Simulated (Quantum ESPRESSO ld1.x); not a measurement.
The numbers below are computed, except where a source is named.
All-electron atom: the americium ion Am93+ in [He]. Level of theory: non-relativistic Kohn-Sham, exchange-only LDA, spin-polarised, spherical densities, point nucleus; relativity is left out, which matters for an element this heavy (ld1.x of Quantum ESPRESSO 7.5).

Normalised radial functions P(r) = r R(r), r in bohr:

```
   r/bohr * 1s (the largest magnitude, 7.15, reaches the edge; | marks zero)
0.0005677 |       *
 0.000716 |        *
0.0008957 |           *
  0.00113 |             *
 0.001413 |                 *
 0.001768 |                    *
  0.00223 |                         *
  0.00279 |                             *
 0.003518 |                                   *
 0.004401 |                                        *
 0.005506 |                                             *
 0.006944 |                                                  *
 0.008687 |                                                     *
  0.01087 |                                                      *
  0.01371 |                                                    *
  0.01715 |                                               *
  0.02163 |                                       *
  0.02706 |                             *
  0.03385 |                   *
  0.04269 |          *
   0.0534 |    *
```

1s: eigenvalue -120492 eV, 0 radial nodes, <r> = 0.0159 bohr, 90 % of the charge inside 0.0282 bohr.

Time and hardware: the calculation behind this took 0.61 s of wall time on one thread (processor not recorded).
